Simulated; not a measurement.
The americium ion Am3+, configuration [Rn] 5f6. Method: Dirac Kohn-Sham, Wu-Cohen GGA, spin-unpolarised, spherical densities, point nucleus; open shells fill j = l - 1/2 first; computed with a radial shooting solver on a logarithmic mesh with Libxc functionals.

Radial electron density D(r) = 4 pi r^2 rho(r):

r (bohr),D(r) (e/bohr)
0.000715,18.15
0.0008324,22.09
0.000969,26.78
0.001128,32.33
0.001313,38.83
0.001529,46.37
0.00178,55.00
0.002072,64.73
0.002412,75.48
0.002831,87.72
0.003295,99.91
0.003836,112.2
0.004466,124.0
0.005199,134.4
0.006053,142.8
0.007047,148.3
0.008203,150.3
0.00955,148.7
0.01112,144.2
0.01294,138.1
0.01507,132.8
0.01754,131.0
0.02042,134.7
0.02377,144.9
0.02768,159.7
0.03222,174.8
0.03751,184.3
0.04367,183.7
0.05083,173.1
0.05918,158.7
0.06945,150.2
0.08085,155.5
0.09412,170.3
0.1096,181.1
0.1276,174.2
0.1485,149.4
0.1729,123.0
0.2013,113.8
0.2343,123.2
0.2727,132.6
0.3175,123.2
0.3696,95.48
0.4303,66.19
0.501,49.40
0.5832,44.32
0.679,41.52
0.7904,35.26
0.9202,26.97
1.071,20.02
1.247,15.33
1.452,11.78
1.704,8.230
1.983,5.086
2.309,2.634
2.688,1.111
3.129,0.3787
3.643,0.1028
4.241,0.02136
4.937,0.003305
5.748,0.0003737

D(r) has 4 maxima, at r = 0.00827, 0.0403, 0.112, 0.277 bohr, and minima at 0.0173, 0.0706, 0.198 bohr, inside which lie 2.09, 10.83, 30.15 electrons.

Run time: the run behind this took 0.21 s of wall time on one thread (processor not recorded).
